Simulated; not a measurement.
Values are calculated unless marked as measured or tabulated.
The rutherfordium ion Rf+, configuration [Rn] 5f14 6d1 7s2.

Code: a radial shooting solver on a logarithmic mesh with Libxc functionals. Model: scalar-relativistic Kohn-Sham, PBE, spin-polarised, spherical densities, finite nucleus; open shells are filled with parallel spins first (spin-orbit coupling, left out, can overturn this in heavy ions); Fermi nuclear charge, rms radius 5.95 fm (estimated from 0.836 A^(1/3) + 0.57 fm).

Energy parts (hartree):
| part | energy |
|---|---|
| total | -38460.6886 |
| kinetic | 48102.4437 |
| electron-nucleus | -99971.3828 |
| Hartree | 14000.6015 |
| exchange-correlation | -592.3511 |

Orbitals (lengths in bohr, moments of r in powers of bohr; <r^-3> diverges for s and p1/2; r(90%) holds 90 % of the orbital's charge):
orbital  occ.  eigenvalue (hartree)       <r^4>   <1/r>  r(90%)  <r^-3>
1s down     1             -5793.666   9.865e-08   156.3  0.0211       -
1s up       1             -5793.666   9.865e-08   156.3  0.0211       -
2s up       1             -1138.771  0.00001262   36.92  0.0742       -
2s down     1             -1138.770  0.00001262   36.93  0.0742       -
2p up       3             -897.4345  0.00001338   28.35  0.0752   81660
2p down     3             -897.4340  0.00001338   28.35  0.0752   81660
3s up       1             -298.6431   0.0004447   13.40   0.180       -
3s down     1             -298.6430   0.0004447   13.40   0.180       -
3p up       3             -233.4210   0.0005948   11.05   0.194   20810
3p down     3             -233.4210   0.0005948   11.05   0.194   20810
3d up       5             -187.3390   0.0004697   10.07   0.183    2028
3d down     5             -187.3387   0.0004697   10.07   0.183    2028
4s up       1             -81.60407    0.008482   5.874   0.374       -
4s down     1             -81.60369    0.008482   5.874   0.374       -
4p up       3             -60.41805     0.01274   4.963   0.414    5831
4p down     3             -60.41770     0.01274   4.963   0.414    5831
4d up       5             -42.85230     0.01556   4.467   0.437   529.8
4d down     5             -42.85187     0.01556   4.467   0.437   529.8
4f up       7             -25.55533     0.01512   4.123   0.436   123.3
4f down     7             -25.55496     0.01512   4.123   0.436   123.3
5s up       1             -19.55134      0.1324   2.743   0.739       -
5s down     1             -19.55043      0.1324   2.743   0.739       -
5p up       3             -12.67408      0.2310   2.302   0.851    1557
5p down     3             -12.67340      0.2310   2.302   0.851    1556
5d up       5              -6.53817      0.4316   1.942   0.997   120.3
5d down     5              -6.53757      0.4312   1.942   0.997   120.3
6s up       1              -3.14790       3.041   1.171    1.62       -
6s down     1              -3.14116       3.017   1.173    1.62       -
6p up       3              -1.54017       8.588  0.8899    2.11   240.5
6p down     3              -1.52555       8.479  0.8932    2.10   242.8
5f up       7              -0.95376       2.292   1.406    1.48   16.33
5f down     7              -0.94998       2.242   1.410    1.47   16.40
7s up       1              -0.46740       155.4  0.4150    4.36       -
7s down     1              -0.44714       163.3  0.4107    4.42       -
6d up       1              -0.35502       88.73  0.5237    3.79   7.268
6d down     0              -0.33329       94.38  0.5215    3.84   7.252

The highest occupied level is 6d up at -9.660 eV. The electron density at the nucleus is 1.951e+07 e/bohr^3 (large components only). The density falls to 0.001 e/bohr^3 at r = 4.56 bohr.

Run time: the run behind this took 0.3 s on one thread (processor not recorded).
